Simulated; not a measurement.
Start from `C=NC(N)(F)F` and change one atom or group to get `BCC(N)(F)F`.

PBE0-D4/def2-TZVP geometries, multiplicity 1. Each molecule was computed in one conformer, which needn't be the lowest.

```csv
property,`C=NC(N)(F)F`
size of the dipole moment (B3LYP/def2-TZVPP) / D,1.15
HOMO energy (PBE/def2-TZVPP) / eV,-6.59
size of the dipole moment (PBE/def2-TZVPP) / D,1.06
size of the dipole moment (ωB97M-V/def2-TZVPP) / D,1.14
LUMO energy (PBE/def2-TZVPP) / eV,-2.15
LUMO energy (B3LYP/def2-TZVPP) / eV,-1.31
```

Question: Give the same properties after the change, and the shifts. (Best estimate.)

Answer: Computed: 
```csv
property,`BCC(N)(F)F`,shift
size of the dipole moment (B3LYP/def2-TZVPP) / D,3.50,2.35
HOMO energy (PBE/def2-TZVPP) / eV,-6.35,0.24
size of the dipole moment (PBE/def2-TZVPP) / D,3.37,2.31
size of the dipole moment (ωB97M-V/def2-TZVPP) / D,3.51,2.37
LUMO energy (PBE/def2-TZVPP) / eV,-2.60,-0.45
LUMO energy (B3LYP/def2-TZVPP) / eV,-1.81,-0.50
```

With PBE0 the HOMO rises by 0.28 eV and the LUMO falls by 0.53 eV, so the gap narrows by about 0.81 eV. PBE moves the HOMO by 0.24 eV and ωB97M-V by 0.29 eV. Dipoles are sizes alone; their direction can turn.

B3LYP here is the variant with VWN-RPA as its local correlation; programs differ in this.

Positive LUMOs are unbound, so they and the gaps depend on the basis.

Wall times of runs on species here (10 to 12 atoms): PBE0-D4/def2-TZVPP single point (2 runs), 2.4 to 2.7 s each; wB97M-V/def2-TZVPP single point (2 runs), 7.5 to 9 s each; PBE0-D4/def2-TZVP relaxation (2 runs), 34 to 39 s each. They ran on 4 threads of AMD EPYC 9R14 or Arm Neoverse V1. The hosts were shared with other jobs. The program was a development build.
